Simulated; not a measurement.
Consider the redistribution: `[NH2][Zn][SH]` + `[NH2][SnH2][CH2][SiH3]` → `[NH2][Zn][NH2]` + `[SiH3][CH2][SnH2][SH]`.

Calculated with an electronic-structure code (gas phase, PBE0-D4/def2-TZVP geometries, no zero-point term in ΔE). CBS: MP2 limit from def2 TZ/QZ plus the TZ coupled-cluster correction, frozen cores. DFT in def2-TZVPP. Elements past krypton have def2 core potentials. For Sn outer-core shells are correlated without core-valence functions, which leaves a few kJ/mol of doubt a bond. Scalar relativity is left out up to krypton. Each species was taken in one conformer, which may not be the lowest.

| level | ΔE (kJ/mol) | difference from CCSD(T)/CBS |
| --- | --- | --- |
| ωB97X-V | 12.3 | 1.0 |
| B2PLYP | 10.6 | -0.7 |
| PBE | 9.3 | -2.0 |
| r2SCAN | 11.4 | 0.1 |
| MP2/def2-TZVPP | 7.0 | -4.3 |
| CCSD/def2-TZVPP | 12.6 | 1.3 |
| HF/def2-QZVPP | 22.8 | 11.5 |
| MP2/def2-QZVPP | 6.7 | -4.6 |
| SCS-MP2/def2-QZVPP | 9.0 | -2.3 |
| CCSD/CBS(def2) | 12.2 | 0.9 |
| CCSD(T)/CBS | 11.3 | 0 |

Largest T1 diagnostic among the species: 0.015.

In def2-TZVPP, CCSD(T) changes the Hartree–Fock value by −11.3 kJ/mol (the triples alone add −0.9 kJ/mol) and MP2 by −16.0 kJ/mol.

Wall-clock times of runs on species here (6 to 13 atoms): PBE0-D4/def2-TZVPP single point (4 runs), 1.2 to 4.2 s each; CCSD(T)/def2-TZVPP single point (2 runs), 3.6 to 6 min each. They ran on 4 threads of Arm Neoverse V2 (where recorded). Some hosts were shared, and the program was a development build.
